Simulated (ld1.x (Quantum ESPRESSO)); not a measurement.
# Building the PAW potential for Sn (PBEsol, scalar-relativistic).

ld1.x (Quantum ESPRESSO) 7.5 was run on this input:

```
&input
   title='Sn', zed=50., rel=1, dft='PBESOL', iswitch=3,
   config='[Kr] 4d10 5s2 5p2',
   nld=2, rlderiv=2.35, eminld=-3.0, emaxld=5.0, deld=0.02
 /
 &inputp
   pseudotype=3, lpaw=.true., tm=.true., lloc=-1, rcloc=1.90,
   nlcc=.true., new_core_ps=.true., rcore=0.90,
   which_augfun='BESSEL', rmatch_augfun=1.35,
   file_pseudopw='Sn.UPF', file_wfcaegen='ae.wfc', file_wfcncgen='nc.wfc', file_beta='beta', file_chi='chi', file_wfcusgen='us.wfc'
 /
4
5S  1  0   2.00   0.00  1.30  1.80  0.0
5S  1  0   0.00  -0.35  1.30  1.80  0.0
5P  2  1   2.00   0.00  1.85  2.15  0.0
5P  2  1   0.00   1.90  1.85  2.15  0.0
 &test
   configts(1)='5s2 5p2'
 /
```

Command:

```bash
ld1.x < Sn.in > Sn.out
```

Output (shortened: banner, matrices, multipoles, cross overlaps and the repeated all-electron block are left out):

```
[... start of the log left out ...]
     s(3P/3P) =  1.000000  <r> =   0.3379  <r2> =    0.1325  r(max) =   0.3013
     s(4S/4S) =  1.000000  <r> =   0.8185  <r2> =    0.7584  r(max) =   0.7412
     s(4P/4P) =  1.000000  <r> =   0.8860  <r2> =    0.8974  r(max) =   0.7890
     s(3D/3D) =  1.000000  <r> =   0.3147  <r2> =    0.1176  r(max) =   0.2498
     s(4D/4D) =  1.000000  <r> =   1.1000  <r2> =    1.4412  r(max) =   0.8829
     s(5S/5S) =  1.000000  <r> =   2.3928  <r2> =    6.5456  r(max) =   2.0147
     s(5P/5P) =  1.000000  <r> =   3.2290  <r2> =   12.2211  r(max) =   2.5548

     ------------------------ End of All-electron run ------------------------

     --------------------- Generating PAW atomic setup --------------------

      Generating local potential from pseudized AE potential:
      Matching radius rcloc =   1.9000

      Local pseudo, rcloc= 1.893 Estimated cut-off energy=     6.95 Ry

      Computing core charge for nlcc:

       r > 0.91 : true rho core
      Core charge pseudized with two Bessel functions
      Integrated core pseudo-charge :  22.71
      Wfc-us  5S rcutus= 1.800  Estimated cut-off energy=    13.04 Ry
      Wfc-us  5S rcutus= 1.800  Estimated cut-off energy=    13.54 Ry
      Wfc-us  5P rcutus= 2.145  Estimated cut-off energy=    15.69 Ry
      Wfc-us  5P rcutus= 2.145  Estimated cut-off energy=    19.32 Ry

     Required augmentation: BESSEL   radius:    1.350000
     Suggested rho cutoff for augmentation:  29.88 Ry

 %%%%%%%%%%%%%%%%%%%%%%%%%%%%%%%%%%%%%%%%%%%%%%%%%%%%%%%%%%%%%%%%%%%%%%%%%%%%%%
     Error in routine new_paw_hamiltonian (1):
     negative rho
 %%%%%%%%%%%%%%%%%%%%%%%%%%%%%%%%%%%%%%%%%%%%%%%%%%%%%%%%%%%%%%%%%%%%%%%%%%%%%%

     stopping ...
```

The run stopped because the spherical valence density built from the smooth waves and the augmentation charge turned negative at some radius.

The run took about 0.17 s on one core of a shared server CPU.
